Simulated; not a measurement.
C2H10GaNO (SMILES CNC.[OH][GaH2]), singlet, geometry from GFN2-xTB (such geometries of metal compounds can be far from the true shape), atoms displaced at random by about 0.03 Å a coordinate; PBE/STO-3G, gradient.

The input:
Input:
```yaml
crystal:
  periodic: [false, false, false]
  atoms:
    - {symbol: Ga, position_ang: [-0.17861998, -0.50369493, -0.83577190]}
    - {symbol: H, position_ang: [1.28136882, -1.16830224, -0.94379278]}
    - {symbol: H, position_ang: [-1.39817065, -1.36244305, -0.71565239]}
    - {symbol: O, position_ang: [-0.29732736, 1.05484905, -1.60081793]}
    - {symbol: H, position_ang: [-0.33872008, 1.39220221, -2.46786037]}
    - {symbol: C, position_ang: [1.26879753, 0.92829234, 1.43728510]}
    - {symbol: N, position_ang: [-0.07762191, 0.37668707, 1.13058943]}
    - {symbol: C, position_ang: [-0.47418542, -0.51358642, 2.18651201]}
    - {symbol: H, position_ang: [1.35323996, 1.51333621, 2.29149706]}
    - {symbol: H, position_ang: [1.99946885, 0.15345178, 1.47006275]}
    - {symbol: H, position_ang: [1.51448980, 1.58801620, 0.50862236]}
    - {symbol: H, position_ang: [-0.62546844, 1.11902310, 1.03481337]}
    - {symbol: H, position_ang: [-0.49451436, 0.04766257, 3.12913423]}
    - {symbol: H, position_ang: [0.22023618, -1.34769896, 2.21724627]}
    - {symbol: H, position_ang: [-1.49294352, -0.91169276, 1.97377475]}
basis:
  gaussian:
    orbitals: STO-3G
hamiltonian:
  xc: pbe
output: {forces: true}
```

What the program printed (banner, timings and long lists left out):

```
Functional definition: PBE
608 factors; integrals over basis functions are off by at most 6.6e-5 eV
mean field evaluation 1: about -56264.8136 eV, gradient 3.1e2 eV
mean field evaluation 2: about -56931.0535 eV, gradient 1.6e2 eV
mean field evaluation 4: about -56899.0331 eV, gradient 2.9e2 eV
mean field evaluation 8: about -57017.9010 eV, gradient 2.4e2 eV
mean field evaluation 16: about -57444.6932 eV, gradient 3.0e-1 eV
mean field evaluation 32: about -57428.0058 eV, gradient 4.3e1 eV
mean field -57444.69405616 eV, -2111.0535691517 hartree, gradient 2.1e-5 eV, S^2 0.000000; 3 other end points of the search recorded, 0 dependent functions left out
the calculation of the forces begins
reference -57444.69408498 eV, -2111.0535702110 hartree; 34, 34 occupied and 14, 14 virtual orbitals, 608 factors
Total energy: -57444.69408498 eV, -2111.0535702110 hartree
Atom 0 at    -0.178620    -0.503695    -0.835772 Å, force    -0.352219     0.196045    -3.392409 eV/Å
Atom 1 at     1.281369    -1.168302    -0.943793 Å, force    -2.360101     1.552887     0.675723 eV/Å
Atom 2 at    -1.398171    -1.362443    -0.715652 Å, force     2.193587     1.817106     0.366153 eV/Å
Atom 3 at    -0.297327     1.054849    -1.600818 Å, force     0.593183    -4.200007     7.948659 eV/Å
Atom 4 at    -0.338720     1.392202    -2.467860 Å, force    -0.051542     0.621879    -4.451854 eV/Å
Atom 5 at     1.268798     0.928292     1.437285 Å, force     0.928331     1.404472    -5.040555 eV/Å
Atom 6 at    -0.077622     0.376687     1.130589 Å, force     5.597473    -5.658254    -2.692729 eV/Å
Atom 7 at    -0.474185    -0.513586     2.186512 Å, force    -2.343604    -1.223624     1.576450 eV/Å
Atom 8 at     1.353240     1.513336     2.291497 Å, force    -0.267184     1.789371     2.901713 eV/Å
Atom 9 at     1.999469     0.153452     1.470063 Å, force     1.040975    -1.478930     0.030177 eV/Å
Atom 10 at     1.514490     1.588016     0.508622 Å, force    -0.151644    -0.922703     1.590584 eV/Å
Atom 11 at    -0.625468     1.119023     1.034813 Å, force    -5.639906     6.777379    -0.566954 eV/Å
Atom 12 at    -0.494514     0.047663     3.129134 Å, force     0.039180    -0.081675     0.780747 eV/Å
Atom 13 at     0.220236    -1.347699     2.217246 Å, force     0.574880    -0.633535     0.196370 eV/Å
Atom 14 at    -1.492944    -0.911693     1.973775 Å, force     0.198590     0.039590     0.077926 eV/Å
Dipole moment:     0.061108     0.579035     0.904603 e Å
```
